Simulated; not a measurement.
Fm13+, configuration [Hg] 5f5 6p2 (the NIST ground configuration). All-electron calculation, non-relativistic Kohn-Sham, LB94 model potential, spin-polarised, spherical densities, point nucleus; open shells are filled with parallel spins first (spin-orbit coupling, left out, can overturn this in heavy ions); relativity is left out, which matters for an element this heavy. Program: a radial shooting solver on a logarithmic mesh with Libxc functionals.

Normalised radial functions P(r) = r R(r), r in bohr:

```
   r/bohr * 5f up, o 6s up, + 6p down (the largest magnitude, 1.19, reaches the edge; | marks zero, & curves that meet)
 0.002081                             & o
 0.002775                             & o
 0.003701                             &  o
 0.004897                             *+ o
 0.006531                             *+ o
 0.008711                             * +o
  0.01162                             * +o
  0.01537                             * o+
   0.0205                            o*    +
  0.02735                          o  *    +
  0.03618                        o    *    +
  0.04826                        o    |* +
  0.06437                           o+|  *
  0.08517                       +     |   o*
   0.1136                      +      |       o*
   0.1515                           + |   o         *
   0.2005                       o     |      +        *
   0.2674                  o          |         + *
   0.3566                            o*+
   0.4718              *  +           |            o
   0.6293   *             +           |           o
   0.8394  *                 o        |     +
    1.111     o    *                  |                     +
    1.481        o           *        |                     +
    1.976                    o     *  |          +
    2.614                           o *  +
    3.486                             &
```

5f up: eigenvalue -253.55 eV, 1 radial node at r = 0.359 bohr, <r> = 0.837 bohr, 90 % of the charge inside 1.24 bohr. 6s up: eigenvalue -247.88 eV, 5 radial nodes at r = 0.0191, 0.0703, 0.171, 0.363, 0.753 bohr, <r> = 1.25 bohr, 90 % of the charge inside 1.73 bohr. 6p down (empty): eigenvalue -221.76 eV, 4 radial nodes at r = 0.0598, 0.163, 0.363, 0.777 bohr, <r> = 1.31 bohr, 90 % of the charge inside 1.82 bohr.

Run time: the run behind this needed 0.28 s (wall time) on one thread (processor not recorded).
